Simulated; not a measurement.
Calculated with an electronic-structure code (gas phase, PBE0-D4/def2-TZVP geometries, no zero-point term in ΔE). CCSD(T)/CBS adds triple-zeta CCSD(T) − MP2 to the extrapolated MP2 energy (def2 sets, frozen cores). DFT in def2-TZVPP. For Ge outer-core shells are correlated without core-valence functions, which leaves a few kJ/mol of doubt a bond. Scalar relativity is left out up to krypton.

Consider the redistribution: `B[CH]([SiH3])[ZnH]` + `C#[C][GeH3]` → `C#[C][ZnH]` + `B[CH]([SiH3])[GeH3]`.

**Question.** Is it downhill or uphill in electronic energy at CCSD(T)/CBS, and by how much? (Best estimate.)

**Answer.** Computed: Downhill: ΔE = -3.8 kJ/mol.

**Question.** What do these levels give: ωB97X-V, ωB97M-V, r2SCAN, PBE0, SCS-MP2/def2-TZVPP, HF/CBS(def2)? (An estimate is asked.)

**Answer.** Computed: ωB97X-V -6.2, ωB97M-V -5.8, r2SCAN -2.0, PBE0 -0.8, SCS-MP2/def2-TZVPP -3.7, HF/CBS(def2) -4.7 kJ/mol.

Largest T1 diagnostic among the species: 0.016.

Wall times of runs on species here: CCSD(T)/def2-TZVPP single point (2 runs), 23 s to 4.6 min each. They ran on 2 to 4 threads of Arm Neoverse V1 (where recorded). Some shared hosts; development build.
